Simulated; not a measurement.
Reactions of C2H7NOSi, SMILES `C=NCO[SiH3]`.

Computed with an electronic-structure code on PBE0-D4/def2-TZVP structures; ΔE is electronic, products minus reactants. CBS: MP2 limit from def2 TZ/QZ plus the TZ coupled-cluster correction, frozen cores. This one scheme is used for every species. DFT in def2-TZVPP. Elements past krypton have def2 core potentials. For As, Br, Te outer-core shells are correlated without core-valence functions, which leaves a few kJ/mol of doubt a bond. Scalar relativity is left out up to krypton. One conformer a species, not always the lowest.

```json
{"reaction": "`C=NCO[SiH3]` + `C=C(O)F` → `C=C(F)O[SiH3]` + `C=NCO`", "r2SCAN-D4 (kcal/mol)": "1.9", "CCSD/CBS(def2) (kcal/mol)": "1.0", "CCSD(T)/CBS(def2) (kcal/mol)": "1.1"}
{"reaction": "`C=NCO[SiH3]` + H₂ → `CO[SiH3]` + `C=N`", "r2SCAN-D4 (kcal/mol)": "-9.0", "CCSD/CBS(def2) (kcal/mol)": "-12.1", "CCSD(T)/CBS(def2) (kcal/mol)": "-10.9"}
{"reaction": "`C=NCO[SiH3]` + H₂Te → `C=NC[TeH]` + silanol", "r2SCAN-D4 (kcal/mol)": "-7.9", "CCSD/CBS(def2) (kcal/mol)": "-8.2", "CCSD(T)/CBS(def2) (kcal/mol)": "-9.4"}
{"reaction": "`C=NCO[SiH3]` → `C=NCO` + `[SiH2]`", "r2SCAN-D4 (kcal/mol)": "82.7", "CCSD/CBS(def2) (kcal/mol)": "77.0", "CCSD(T)/CBS(def2) (kcal/mol)": "77.7"}
{"reaction": "`C=NCO[SiH3]` + `[NH2][AlH2]` → `[AlH2][NH][SiH3]` + `C=NCO`", "r2SCAN-D4 (kcal/mol)": "9.7", "CCSD/CBS(def2) (kcal/mol)": "9.0", "CCSD(T)/CBS(def2) (kcal/mol)": "8.9"}
{"reaction": "`C=NCO[SiH3]` + `O[AsH2]` → `[SiH3]O[AsH2]` + `C=NCO`", "r2SCAN-D4 (kcal/mol)": "0.3", "CCSD/CBS(def2) (kcal/mol)": "-0.9", "CCSD(T)/CBS(def2) (kcal/mol)": "-0.7"}
{"reaction": "`C=NCO[SiH3]` + H₂O → `OCO[SiH3]` + `C=N`", "r2SCAN-D4 (kcal/mol)": "6.9", "CCSD/CBS(def2) (kcal/mol)": "7.3", "CCSD(T)/CBS(def2) (kcal/mol)": "7.7"}
{"reaction": "`C=NCO[SiH3]` + `OC[SiH2]Cl` → `[SiH3]OC[SiH2]Cl` + `C=NCO`", "r2SCAN-D4 (kcal/mol)": "1.7", "CCSD/CBS(def2) (kcal/mol)": "0.3", "CCSD(T)/CBS(def2) (kcal/mol)": "0.6"}
{"reaction": "`C=NCO[SiH3]` + `O[SiH](O)Br` → `O[SiH](Br)O[SiH3]` + `C=NCO`", "r2SCAN-D4 (kcal/mol)": "-2.4", "CCSD/CBS(def2) (kcal/mol)": "-3.9", "CCSD(T)/CBS(def2) (kcal/mol)": "-3.7"}
{"reaction": "`C=NCO[SiH3]` + `[SiH3]S` → `C=NCS[SiH3]` + silanol", "r2SCAN-D4 (kcal/mol)": "-3.9", "CCSD/CBS(def2) (kcal/mol)": "-4.5", "CCSD(T)/CBS(def2) (kcal/mol)": "-5.3"}
```

Largest T1 diagnostic: 0.014, for `[SiH2]`.

Wall-clock times of runs on species here (2 to 12 atoms): PBE0-D4/def2-TZVPP single point (23 runs), 0.05 to 4.9 s each; r2SCAN-D4/def2-TZVPP single point (23 runs), 0.2 to 7 s each; PBE0-D4/def2-TZVP relaxation (23 runs), 0.15 s to 4.5 min each; CCSD(T)/def2-TZVPP single point (23 runs), 0.1 s to 4.9 min each; PBE0-D4/def2-TZVP vibrational analysis (19 runs), 0.15 s to 3.5 min each. They ran on 2 to 4 threads of various AMD EPYC, Arm Neoverse and Intel Xeon processors (where recorded). Some hosts were shared, and the program was a development build.
